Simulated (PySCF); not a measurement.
# Finite-field polarisability of At+ (astatine, charge +1)

[Xe] 4f14 5d10 6s2 6p4, high-spin 3P determinant. All numbers are calculated (PySCF 2.14, scalar relativity by spin-free X2C-1e, in x2c-TZVPPall with one added diffuse shell each of s, p, d, f type (12s8p7d4f, 99 functions)). Frozen: [Xe] 4f14 5d10. Energy changes in a uniform field (μhartree):

```
axis  F (au)        HF       MP2      CCSD   CCSD(T)
   x   0.003  -102.112  -103.025  -102.957  -103.075
   x   0.006  -408.558  -412.220  -411.948  -412.419
   y  0.0028   -99.038   -99.999   -99.664   -99.892
   y  0.0056  -396.298  -400.154  -398.816  -399.728
```

By symmetry the remaining axis equals x.

Task: Derive α along x at CCSD(T) from the two fields.

Result: With ΔE = −αF²/2 − γF⁴/24, α = −(16 ΔE(F) − ΔE(2F))/(6F²) = 22.90 bohr³.

Task: And the mean polarisability at each level?

Result: The components xx, yy, zz at CCSD(T) are 22.90, 25.48, 22.90, the third axis being equal by symmetry to one of the two computed. Means: HF 23.55, MP2 23.76, CCSD 23.73, CCSD(T) 23.76 bohr³.

Spin-orbit coupling is strong in this species (close to jj coupling), so the high-spin LS determinant is a model state, not a physical level.
